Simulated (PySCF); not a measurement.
Levels of Rn⁵⁷⁺ from EOM-EA-GCCSD

Reference: closed-shell Rn⁵⁸⁺, [Ar] 3d10; one electron is added. Calculated with PySCF 2.14, two-component X2C-1e with screened spin-orbit coupling, an uncontracted even-tempered set (17 s from 6.1 bohr⁻², ratio 2.6; 15 p from 8 bohr⁻², ratio 2.6; 10 d from 8 bohr⁻², ratio 2.6; 5 f from 8.2 bohr⁻², ratio 2.8); frozen [Ar]; the 96 highest virtual spinors dropped; of the others 70 kept and the rest restored at second order. No Breit or QED terms. Binding energies in eV.

```tsv
level	Koopmans	second order	EOM-CCSD
4s1/2	3773.1	3774.6	3774.6
4p1/2	3643.0	3644.5	3644.5
4p3/2	3410.5	3411.9	3411.8
```

Electric-dipole lines between these computed levels:

```json
{"lower": "4s1/2", "upper": "4p1/2", "ΔE (eV)": "130.08", "vacuum wavelength (nm)": "9.531"}
{"lower": "4s1/2", "upper": "4p3/2", "ΔE (eV)": "362.75", "vacuum wavelength (nm)": "3.418"}
```

For comparison, the ionisation energy of Rn⁵⁷⁺ is 3777 ± 3 eV (semi-empirical (NIST evaluation); NIST Atomic Spectra Database, ionization energies).

Time and hardware: the PySCF run behind this needed 11 s on one thread of Arm Neoverse V2. The host was shared with other jobs. Work shared with other runs, such as the integrals, isn't counted.
